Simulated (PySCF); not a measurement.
This PySCF input asks for the NMR shieldings of (MeGaO)3 ring; the geometry comes from PBE0-D3(BJ)/def2-SVP.

```python
import basis_set_exchange as bse
import numpy as np
from pyscf import gto, dft
from pyscf.prop import nmr

atoms = """
Ga   -0.270487   -1.733756    0.555243
C    -0.484097   -3.566441    1.174784
O     0.524861   -1.319229   -0.995525
Ga    0.801960    0.336661   -1.619552
C     1.745764    0.691880   -3.283691
O     0.158240    1.637772   -0.569627
Ga   -0.646767    1.399562    1.012632
C    -1.248481    2.874692    2.130796
O    -0.832570   -0.315976    1.494761
H    -1.430182   -3.681129    1.722244
H    -0.458863   -4.266490    0.328461
H     0.339905   -3.818487    1.859898
H     1.235988    1.479621   -3.856498
H     1.814852   -0.219872   -3.892333
H     2.764551    1.042220   -3.057791
H    -2.206032    2.626940    2.610277
H    -0.507354    3.055194    2.924539
H    -1.357599    3.793769    1.539122
"""
names = {"Ga": "pcSseg-2", "C": "pcSseg-1", "O": "pcSseg-1", "H": "pcSseg-1"}
basis = {el: gto.basis.parse(bse.get_basis(n, elements=[el], fmt="nwchem")) for el, n in names.items()}
mol = gto.M(atom=atoms, basis=basis, charge=0, verbose=0)
mf = dft.RKS(mol, xc="PBE")
mf.grids.level = 2
mf.grids.alignment = dft.numint.BLKSIZE   # the property module wants whole blocks of grid points
mf.conv_tol = 1e-9
mf.kernel()

calc = nmr.RKS(mf)   # GIAO
sigma = calc.kernel()   # uncoupled for a functional without exact exchange
for i, s in enumerate(sigma):   # ppm
    w = np.linalg.eigvalsh((s + s.T) / 2)
    print("%2d %-2s iso %8.1f  s11 %8.1f  s22 %8.1f  s33 %8.1f" % (i, mol.atom_pure_symbol(i), w.mean(), *w))
```

Q: What are the results?

A: 
```
 0 Ga iso   1325.2  s11   1092.1  s22   1314.9  s33   1568.5
 1 C  iso    189.3  s11    182.5  s22    188.2  s33    197.3
 2 O  iso    120.4  s11     10.2  s22    172.8  s33    178.1
 3 Ga iso   1324.8  s11   1091.9  s22   1314.9  s33   1567.6
 4 C  iso    189.3  s11    182.7  s22    187.9  s33    197.5
 5 O  iso    121.9  s11     11.5  s22    172.8  s33    181.5
 6 Ga iso   1325.0  s11   1091.4  s22   1315.5  s33   1568.2
 7 C  iso    189.3  s11    182.5  s22    188.1  s33    197.4
 8 O  iso    122.4  s11     11.6  s22    172.9  s33    182.6
 9 H  iso     31.0  s11     25.4  s22     28.5  s33     39.2
10 H  iso     31.1  s11     25.3  s22     28.6  s33     39.3
11 H  iso     30.9  s11     25.7  s22     28.2  s33     38.8
12 H  iso     31.0  s11     25.4  s22     28.4  s33     39.1
13 H  iso     31.1  s11     25.2  s22     28.7  s33     39.3
14 H  iso     30.9  s11     25.7  s22     28.2  s33     38.8
15 H  iso     31.0  s11     25.4  s22     28.5  s33     39.1
16 H  iso     30.9  s11     25.7  s22     28.2  s33     38.8
17 H  iso     31.1  s11     25.3  s22     28.6  s33     39.3
```

These numbers come from an equivalent density-fitted implementation of the same equations, which agrees with the script to about 0.01 ppm for H and up to a few tenths of a ppm for heavy atoms, so last digits may differ.

Q: Turn these shieldings into chemical shifts. Shifts are taken against calculated references (same method and geometry level): $^{71}$Ga (σ = 1747.17 ppm) vs [Ga(H2O)6]3+; TMS for $^{13}$C (σ = 180.03 ppm) and $^{1}$H (σ = 31.20 ppm); $^{17}$O (σ = 334.63 ppm) against H2O.

A: Averaging equivalent atoms: Ga 0/3/6: 422; C 1/4/7: -9.3; O 2/5/8: 213.1; H 9/10/11/12/13/14/15/16/17: 0.20 ppm. Experimental scales use liquid or dissolved standards, which lie at an offset from isolated H2O (liquid H2O: subtract about 36 ppm).

Relativistic effects, spin–orbit coupling among them, are left out; they matter for Ga and for the light atoms bonded to it.

Size and cost of the density-fitted run: 336 basis functions; peak memory 2.3 GiB.

Cost: the PBE/pcSseg-1 Ga:pcSseg-2 NMR shielding run behind this (18 atoms in its input) took 57 s (wall time) on 2 threads of Intel Xeon 6975P-C. The host was shared with other jobs.
